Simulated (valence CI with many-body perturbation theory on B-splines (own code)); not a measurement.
## Energy levels of Ds XCVIII

Calculated by valence CI with perturbative core correlation (CI+MBPT): three valence electrons over a frozen Dirac-Fock core [Ne], a basis of 11 s, 11 p, 10 d, 8 f, 5 g, 2 h functions for each j, with the one-electron correlation potential Σ1 (screened to all orders), the two-electron term Σ2, the three-electron term Σ3, Breit, model QED; selected single and double excitations, second order for the rest, scaled by the run's own slope (own B-spline code, finite nucleus).

The last digits are not significant, and no measured levels were compared; by estimate large intervals hold to a few tenths of a per cent, small ones and those within an open d or f shell to about a per cent.

Levels 1 to 45 of 174, with energies above the lowest level, (3s^2 3p1/2) J=1/2. "Leading %" is the weight of the configuration and term that name the level; weights of strongly mixed levels are sums over their largest components and can fall short. In the jj column 3d3/2^4 stands for four electrons in 3d with j = 3/2. Lifetimes count E1, E2, E3, M1 and M2 decay at the calculated energies, and are blank where another channel may lead or the interval is too uncertain; long ones can be off by a factor of two.

| No. | Configuration | Term | J | E (eV) | Leading % | Lifetime | g | Leading jj |
| --- | --- | --- | --- | --- | --- | --- | --- | --- |
| 1 | 3s²3p | ²P° | 1/2 | 0.0 | 100 |  | 0.615 | 3s^2 3p1/2 (100 %) |
| 2 | 3s3p² | ⁴P | 1/2 | 322.7 | 46 | 9.55 ps | 1.980 | 3s 3p1/2^2 (100 %) |
| 3 | 3s²3p | ²P° | 3/2 | 2731.3 | 99 | 5.92 ps | 1.300 | 3s^2 3p3/2 (99 %) |
| 4 | 3s3p² | ⁴P | 3/2 | 2997.0 | 84 | 860 fs | 1.563 | 3s 3p1/2 3p3/2 (98 %) |
| 5 | 3s3p² | ²D | 5/2 | 3028.6 | 65 | 18.1 ps | 1.297 | 3s 3p1/2 3p3/2 (100 %) |
| 6 | 3s²3d | ²D | 3/2 | 3051.5 | 34 | 57.3 fs | 0.961 | 3s 3p1/2 3p3/2 (66 %) |
| 7 | 3s3p² | ²P | 1/2 | 3079.2 | 67 | 6.28 fs | 1.298 | 3s 3p1/2 3p3/2 (100 %) |
| 8 | 3s²3d | ²D | 3/2 | 3133.7 | 64 | 4.31 fs | 0.838 | 3s^2 3d3/2 (64 %) |
| 9 | 3s3p3d | ⁴F° | 3/2 | 3341.9 | 66 | 5.44 ps | 0.576 | 3s 3p1/2 3d3/2 (93 %) |
| 10 | 3s3p3d | ²F° | 5/2 | 3376.5 | 38 | 10.2 ps | 0.980 | 3s 3p1/2 3d3/2 (100 %) |
| 11 | 3p³ | ²P° | 3/2 | 3381.0 | 31 | 105 fs | 1.165 | 3p1/2^2 3p3/2 (63 %) |
| 12 | 3s3p3d | ⁴D° | 1/2 | 3427.9 | 52 | 8.20 fs | 0.413 | 3s 3p1/2 3d3/2 (100 %) |
| 13 | 3s3p3d | ²P° | 3/2 | 3453.9 | 21 | 4.35 fs | 1.240 | 3s 3p1/2 3d3/2 (70 %) |
| 14 | 3s²3d | ²D | 5/2 | 3611.1 | 99 | 354 fs | 1.170 | 3s^2 3d5/2 (99 %) |
| 15 | 3p²3d | ²D | 3/2 | 3729.7 | 44 | 2.36 ps | 0.764 | 3p1/2^2 3d3/2 (99 %) |
| 16 | 3s3p3d | ⁴P° | 5/2 | 3882.7 | 38 | 363 fs | 1.334 | 3s 3p1/2 3d5/2 (100 %) |
| 17 | 3s3p3d | ²F° | 7/2 | 3909.7 | 42 | 406 fs | 1.205 | 3s 3p1/2 3d5/2 (100 %) |
| 18 | 3s3p3d | ²F° | 5/2 | 3927.8 | 49 | 372 fs | 1.014 | 3s 3p1/2 3d5/2 (100 %) |
| 19 | 3s3p3d | ²P° | 3/2 | 3931.8 | 40 | 195 fs | 1.113 | 3s 3p1/2 3d5/2 (99 %) |
| 20 | 3p²3d | ²D | 5/2 | 4265.1 | 37 | 363 fs | 1.170 | 3p1/2^2 3d5/2 (99 %) |
| 21 | 3s3p² | ⁴P | 5/2 | 5747.1 | 65 | 25.8 fs | 1.426 | 3s 3p3/2^2 (100 %) |
| 22 | 3s3p² | ²S | 1/2 | 5810.9 | 67 | 8.54 fs | 1.939 | 3s 3p3/2^2 (100 %) |
| 23 | 3s3p² | ²P | 3/2 | 5822.4 | 57 | 4.22 fs | 1.171 | 3s 3p3/2^2 (100 %) |
| 24 | 3p³ | ²D° | 5/2 | 6075.6 | 43 | 22.6 fs | 1.188 | 3s 3p3/2 3d3/2 (57 %) |
| 25 | 3p³ | ⁴S° | 3/2 | 6094.6 | 34 | 9.64 fs | 1.401 | 3p1/2 3p3/2^2 (61 %) |
| 26 | 3s3p3d | ⁴P° | 1/2 | 6111.7 | 78 | 10.4 fs | 2.107 | 3s 3p3/2 3d3/2 (92 %) |
| 27 | 3s3p3d | ⁴D° | 3/2 | 6115.8 | 32 | 5.07 fs | 1.218 | 3s 3p3/2 3d3/2 (71 %) |
| 28 | 3s3p3d | ²F° | 7/2 | 6123.1 | 49 | 11.2 fs | 1.174 | 3s 3p3/2 3d3/2 (100 %) |
| 29 | 3p³ | ²P° | 1/2 | 6126.4 | 63 | 8.01 fs | 0.611 | 3p1/2 3p3/2^2 (63 %) |
| 30 | 3p³ | ²D° | 5/2 | 6132.6 | 34 | 5.38 fs | 1.097 | 3s 3p3/2 3d3/2 (65 %) |
| 31 | 3s3p3d | ²D° | 3/2 | 6177.9 | 53 | 3.68 fs | 1.011 | 3s 3p3/2 3d3/2 (90 %) |
| 32 | 3s3p3d | ²F° | 5/2 | 6194.9 | 47 | 3.03 fs | 1.001 | 3s 3p3/2 3d3/2 (78 %) |
| 33 | 3s3p3d | ²P° | 1/2 | 6211.2 | 48 | 2.87 fs | 0.609 | 3s 3p3/2 3d3/2 (71 %) |
| 34 | 3p²3d | ²F | 5/2 | 6408.0 | 43 | 18.4 fs | 0.940 | 3p1/2 3p3/2 3d3/2 (86 %) |
| 35 | 3p²3d | ⁴F | 3/2 | 6424.5 | 40 | 10.5 fs | 0.849 | 3p1/2 3p3/2 3d3/2 (96 %) |
| 36 | 3p²3d | ⁴D | 1/2 | 6430.9 | 80 | 8.34 fs | 0.159 | 3p1/2 3p3/2 3d3/2 (100 %) |
| 37 | 3p²3d | ²G | 7/2 | 6438.5 | 58 | 9.08 fs | 0.980 | 3p1/2 3p3/2 3d3/2 (99 %) |
| 38 | 3s3d² | ⁴F | 3/2 | 6469.3 | 38 | 5.78 fs | 0.804 | 3s 3d3/2^2 (57 %) |
| 39 | 3p²3d | ⁴F | 5/2 | 6475.4 | 25 | 6.53 fs | 1.070 | 3p1/2 3p3/2 3d3/2 (72 %) |
| 40 | 3p²3d | ²P | 1/2 | 6482.8 | 25 | 8.77 fs | 1.715 | 3p1/2 3p3/2 3d3/2 (71 %) |
| 41 | 3s3d² | ⁴F | 3/2 | 6511.1 | 31 | 3.74 fs | 0.868 | 3p1/2 3p3/2 3d3/2 (60 %) |
| 42 | 3s3d² | ⁴F | 5/2 | 6534.6 | 22 | 3.14 fs | 1.045 | 3s 3d3/2^2 (58 %) |
| 43 | 3s3d² | ⁴P | 1/2 | 6563.9 | 35 | 3.24 fs | 1.952 | 3s 3d3/2^2 (71 %) |
| 44 | 3s3p3d | ⁴F° | 9/2 | 6580.9 | 100 | 10.2 ps | 1.300 | 3s 3p3/2 3d5/2 (100 %) |
| 45 | 3s3p3d | ²D° | 5/2 | 6617.4 | 44 | 43.1 fs | 1.325 | 3s 3p3/2 3d5/2 (100 %) |

The ionisation energy to 3s² ¹S0 of the next ion comes out as 18634 eV (NIST: 18600 ± 400 eV (theoretical)). All 174 levels together are meant to be complete up to 10884.6 eV.

Time and hardware: a run of the calculation behind this took 82 s (wall time) on one thread of Arm Neoverse V1. The host was shared, so the time is rough.
